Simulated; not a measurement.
The numbers below are computed, except where a source is named.
All-electron atom: Cn in [Rn] 5f14 6d10 7s2 (a chosen configuration; the ground configuration is not known). Code: a radial shooting solver on a logarithmic mesh with Libxc functionals. Model: scalar-relativistic Kohn-Sham, BLYP, spin-polarised, spherical densities, finite nucleus; Fermi nuclear charge, rms radius 6.07 fm (estimated from 0.836 A^(1/3) + 0.57 fm).

Normalised radial functions P(r) = r R(r), r in bohr:

```
   r/bohr * 6p, o 7s, + 6d (the largest magnitude, 1.12, reaches the edge; | marks zero, & curves that meet)
0.0006111                             &o
0.0008349                             &o
 0.001141                             &o
 0.001558                             &o
 0.002112                             & o
 0.002885                             +*o
 0.003941                             +*o
 0.005385                             +o*
 0.007356                             +o *
  0.01005                             &   *
  0.01373                            o+    *
  0.01876                           o |+    *
  0.02562                           o | +  *
  0.03473                           o |  +*
  0.04744                            *o   +
  0.06481                       *     |  o +
  0.08855                     *       |  o+
    0.121                           *o+
   0.1653                       + o   |       *
   0.2258                       +   o |        *
   0.3084                         *   |+  o
   0.4214              *              |    o   +
   0.5711                        *o   |       +
   0.7802                    o    +   |                *
    1.066            +               o|                          *
    1.456         +                   |           o      *
    1.989             +               |       *         o
    2.718                    +        | *            o
    3.713                         +   *        o
    5.072                            +*  o
    6.929                             &o
```

6p: eigenvalue -61.023 eV, 4 radial nodes at r = 0.0453, 0.128, 0.287, 0.615 bohr, <r> = 1.17 bohr, 90 % of the charge inside 1.66 bohr. 7s: eigenvalue -9.175 eV, 6 radial nodes at r = 0.0101, 0.0446, 0.116, 0.251, 0.509, 1.10 bohr, <r> = 2.47 bohr, 90 % of the charge inside 3.66 bohr. 6d: eigenvalue -7.943 eV, 3 radial nodes at r = 0.118, 0.302, 0.709 bohr, <r> = 1.76 bohr, 90 % of the charge inside 2.70 bohr.

Run time: the run behind this needed 0.3 s of wall time on one thread of Intel Xeon 6975P-C. The host was shared with other jobs, which can slow a run.
